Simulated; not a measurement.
Reactions of C2H4FN, SMILES `N=CCF`.

Program: an electronic-structure code. Geometries: PBE0-D4/def2-TZVP. ΔE: electronic, gas phase. CBS: MP2 limit from def2 TZ/QZ plus the TZ coupled-cluster correction, frozen cores. This one scheme is used for every species. DFT in def2-TZVPP. One conformer a species, not always the lowest.

```json
{"reaction": "`N=CCF` + `CNC=O` → `CN(C=N)C=O` + `CF`", "CCSD(T)/CBS(def2) (kJ/mol)": "-14"}
{"reaction": "`N=CCF` + BH₃ → `BCC=N` + H–F", "CCSD(T)/CBS(def2) (kJ/mol)": "-102"}
{"reaction": "`N=CCF` + `OC(F)(F)F` → `FCOC(F)(F)F` + `C=N`", "CCSD(T)/CBS(def2) (kJ/mol)": "44"}
{"reaction": "`N=CCF` + `F[SiH2][SiH3]` → `FC[SiH2][SiH2]F` + `C=N`", "CCSD(T)/CBS(def2) (kJ/mol)": "?"}
{"reaction": "`N=CCF` + `NBO` → `N=COBN` + `CF`", "CCSD(T)/CBS(def2) (kJ/mol)": "3"}
```

(1) Fill in the missing values. (An estimate is asked.)

Largest T1 diagnostic: 0.015, for `CN(C=N)C=O`.

Answers

(1) The program gave: `N=CCF` + `F[SiH2][SiH3]` → `FC[SiH2][SiH2]F` + `C=N`: +11.4 kJ/mol.

Wall times of runs on species here: PBE0-D4/def2-TZVP vibrational analysis (13 runs), 1.2 s to 3.8 min each. They ran on 2 to 4 threads of various Arm Neoverse processors (where recorded). Some shared hosts; development build.
